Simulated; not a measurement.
An input meant for Al(NCS)3 (AlC3S3N3) (charge 0, singlet).

```yaml
crystal:
  periodic: [false, false, false]
  atoms:
    - {symbol: Al, position_ang: [-0.001655, -0.001166, -0.006105]}
    - {symbol: N, position_ang: [1.760900, 0.001656, -0.010560]}
    - {symbol: C, position_ang: [2.963217, -0.005728, -0.009949]}
    - {symbol: S, position_ang: [4.538664, -0.012886, -0.009264]}
    - {symbol: N, position_ang: [-0.885382, 1.523814, 0.002656]}
    - {symbol: C, position_ang: [-1.474629, 2.571841, 0.009966]}
    - {symbol: S, position_ang: [-2.248631, 3.944035, 0.019741]}
    - {symbol: N, position_ang: [-0.880591, -1.528904, -0.005035]}
    - {symbol: C, position_ang: [-1.488446, -2.566257, 0.000695]}
    - {symbol: S, position_ang: [-2.283448, -3.926405, 0.007865]}
basis:
  gaussian: {orbitals: cc-pVTZ-DK, final_grid: {core_spheres: 20, valence_spheres: 16, degree: 47}}
hamiltonian: {xc: {name: PBE}, dispersion: d3bjatm}
scf: {max_iter: 3}
output: {forces: true}
```

```sh
$ dft run in.yaml --threads 2 --pin off --events-out ev --progress --plain --max-ram 22528MiB --backend cuda --devices 0, --max-vram 18GiB
```

It prints (some lines left out):

```
Error: invalid value for `basis.gaussian`: such a run doesn't read scf.max_iter; remove what it names
```

In this input the input holds a key that doesn't belong there. The input was rejected before any iteration.

Run time: the run behind this (10 atoms in its input) lasted 0.05 s of wall time on one NVIDIA H100 GPU, with 2 threads of AMD EPYC 7R13. The host and GPU were shared, so the time is rough. The program was a development build.
